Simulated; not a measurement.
Starting geometry of a relaxation: C3H6Si3, drawn as C#[Si][Si]1=C[C@@H]1[SiH3].

```xyz
12

Si    -1.8967     0.8341    -0.5469
Si     0.5897    -0.3769     0.4843
C     -0.7894     0.4506     0.9074
Si     2.6215    -0.5794    -0.4177
C     -0.8676    -0.9855     1.3289
C      4.0316    -0.7198    -1.0440
H     -1.3931     2.0301    -1.2379
H     -3.2607     1.0894    -0.0615
H     -1.9228    -0.2981    -1.4865
H     -0.6982     1.1674     1.7490
H     -1.4091    -1.7961     1.7967
H      4.9948    -0.8157    -1.4718
```
Charge 0, spin multiplicity 1.

The numbers are results of PBE0/def2-TZVP, restricted as run, not measurements.

After 50 energy evaluations the energy has fallen by 130.6 kcal/mol and it rearranges. Against the intended bonding: No longer counted as bonds: Si2–C3 (1.66 → 2.88 Å). Newly counted as bonds: Si2–C6 (3.78 → 1.77 Å), Si4–C5 (3.92 → 2.05 Å). The end point (Cs): minimum.

Final geometry:
```xyz
12

Si    -2.1750     0.7662    -0.2721
Si     1.6313    -1.0008     1.4599
C     -0.3583     0.4448    -0.0344
Si     1.9699    -0.9222    -1.0302
C      0.2083    -0.8013     0.0035
C      2.9238    -0.4382     0.3841
H     -2.4056     1.5893    -1.4912
H     -2.7301     1.5157     0.8885
H     -2.8810    -0.5345    -0.4087
H      0.3041     1.3033     0.0830
H     -0.4690    -1.6487    -0.1155
H      3.9816    -0.2734     0.5331
```

Bonds are judged by distance (1.2 times the sum of covalent radii, 1.32 for bridging hydrogen, 1.5 where pieces are held stiffly; atoms across a flat four-ring of two O, N, S or halogen bridges, and doubly bridged s-block atoms, are not joined).
